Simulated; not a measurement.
Results of a calculation; reference values are marked as such.
Au, 79 electrons, occupied as [Kr] 4d10 4f14 5s2 5p4 5d10 6s1 7s2 (not the ground configuration). Code: a radial shooting solver on a logarithmic mesh with Libxc functionals. Model: Dirac Kohn-Sham, PW91, spin-unpolarised, spherical densities, point nucleus; open shells fill j = l - 1/2 first.

Unscreened Slater integrals over Kohn-Sham orbitals (hartree). Large and small components are both included.

integral             value
F0(7s1/2,7s1/2)    0.14041
F0(7s1/2,6s1/2)    0.17542
G0(7s1/2,6s1/2)  0.0078277
F0(7s1/2,5d5/2)    0.18178
G2(7s1/2,5d5/2)  0.0077117
F0(7s1/2,5d3/2)    0.18210
G2(7s1/2,5d3/2)  0.0073448
F0(6s1/2,6s1/2)    0.37966
F0(6s1/2,5d5/2)    0.44605
G2(6s1/2,5d5/2)    0.10618
F0(6s1/2,5d3/2)    0.44907
G2(6s1/2,5d3/2)   0.097950
F0(5d5/2,5d5/2)    0.62336
F2(5d5/2,5d5/2)    0.32414
F4(5d5/2,5d5/2)    0.21521
F0(5d5/2,5d3/2)    0.63355
F2(5d5/2,5d3/2)    0.32934
G2(5d5/2,5d3/2)    0.32888
G4(5d5/2,5d3/2)    0.21851
F0(5d3/2,5d3/2)    0.64432
F2(5d3/2,5d3/2)    0.33539

The calculation behind this took 0.27 s of wall time on one thread (processor not recorded).
